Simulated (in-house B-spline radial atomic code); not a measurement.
A calculation on Am⁵⁺ (an excited or competing configuration): its settings, and results tabulated from the run. Computed with an all-electron radial atomic-structure program (B-spline basis): Dirac-Hartree-Fock, average of configuration, Fermi nucleus of rms radius 5.9048 fm.

Command:
```bash
python run_scf.py task.json out
```
Settings (nuclear radius in fm, mass in u):
```
Z                95
configuration    [Rn] 5f3 7p1
hamiltonian      dirac
method           hf
spin_polarised   False
nucleus          fermi
rms_radius       5.9048
atomic_mass      243.06138
speed_of_light   137.035999084
```

Output (hartree, bohr):
```
 radial grid: 73 intervals, B-splines of order 8, outer radius 42.9825 bohr

 iter        energy (Eh)    residual
    1      -30462.221403    2.01e+00
    2      -30473.862878    3.22e-01
    3      -30476.048229    1.04e-01
    4      -30476.250470    3.61e-02
    5      -30476.273284    1.08e-02
    6      -30476.276037    2.36e-03
    7      -30476.276187    3.70e-04
    8      -30476.276188    6.14e-05
    9      -30476.276188    1.68e-06
   10      -30476.276188    1.07e-07

 total energy                    -30476.27619
 kinetic                           37914.8371
 electron-nucleus                 -78980.0602
 electron-electron                 10588.9469

 first-order corrections (not in the total)
   Gaunt                            47.2941
   retardation                      -4.9699
   frequency dependence             -1.1764
   self-energy                      39.0064
   Uehling                         -10.2171
   Wichmann-Kroll                    0.5640
   recoil                            0.0385

 orbital      occ     eigenvalue          <r>       <r^2>       <1/r>       r_max    small
 1s1/2      2.000     -4629.7216    0.0130157  0.00023904     129.763    0.007665  1.37e-01
 2s1/2      2.000      -884.7283    0.0537744  0.00349989     33.0568      0.0462  3.26e-02
 2p1/2      2.000      -853.2532    0.0433958  0.00239882     32.9948     0.03272  3.27e-02
 2p3/2      4.000      -687.9207    0.0540049  0.00355707     23.6413     0.04201  2.73e-02
 3s1/2      2.000      -230.9360     0.140082   0.0226281     11.9962      0.1305  1.13e-02
 3p1/2      2.000      -216.6094     0.131465   0.0202941     11.8956      0.1207  1.12e-02
 3p3/2      4.000      -177.8182     0.150428   0.0263402      9.4278       0.139  9.63e-03
 3d3/2      4.000      -155.4083     0.129668   0.0197406     9.31037      0.1068  9.48e-03
 3d5/2      6.000      -147.7402     0.135224   0.0213415     8.82806      0.1116  9.09e-03
 4s1/2      2.000       -63.6999     0.303573    0.104138     5.13497      0.2901  4.11e-03
 4p1/2      2.000       -57.1308     0.301515    0.103564     5.02464       0.286  4.01e-03
 4p3/2      4.000       -46.7231     0.337365    0.129323     4.20386      0.3204  3.45e-03
 4d3/2      4.000       -36.2767     0.333056    0.127786     4.01982       0.308  3.22e-03
 4d5/2      6.000       -34.3707       0.3438    0.135924     3.85112       0.318  3.08e-03
 5s1/2      2.000       -16.9808      0.62871    0.441322     2.28088       0.599  1.33e-03
 5p1/2      2.000       -14.2648     0.651124    0.475448     2.17321      0.6143  1.24e-03
 5p3/2      4.000       -11.6980     0.724757    0.588583     1.87595      0.6827  1.05e-03
 4f5/2      6.000       -20.5955     0.330601    0.127431      3.5835      0.2692  2.71e-03
 4f7/2      8.000       -20.0920     0.335828    0.131333     3.52036      0.2735  2.65e-03
 5d3/2      4.000        -7.5609     0.800006    0.724691     1.66198      0.7306  8.54e-04
 5d5/2      6.000        -7.1627     0.825621    0.771401     1.59863      0.7532  8.07e-04
 6s1/2      2.000        -4.6471      1.32862     1.96177     1.00802       1.244  3.62e-04
 6p1/2      2.000        -3.6812       1.4314      2.2831    0.928796       1.328  3.17e-04
 6p3/2      4.000        -3.1318      1.60017     2.84847    0.810031       1.484  2.57e-04
 5f5/2      1.286        -2.8755      1.08592     1.37355      1.1874      0.9049  4.74e-04
 5f7/2      1.714        -2.8225      1.10393     1.41931     1.16599       0.919  4.59e-04
 7p1/2      0.333        -1.4607      3.06555     10.3355    0.413004       2.917  7.70e-05
 7p3/2      0.667        -1.3478      3.33146     12.1909    0.376444       3.198  6.68e-05
```

Cost of the run: 2.9 s on 1 thread of Arm Neoverse N1, on a shared host.

For the Dirac Hamiltonian the kinetic term is c α·p + (β - 1)c².
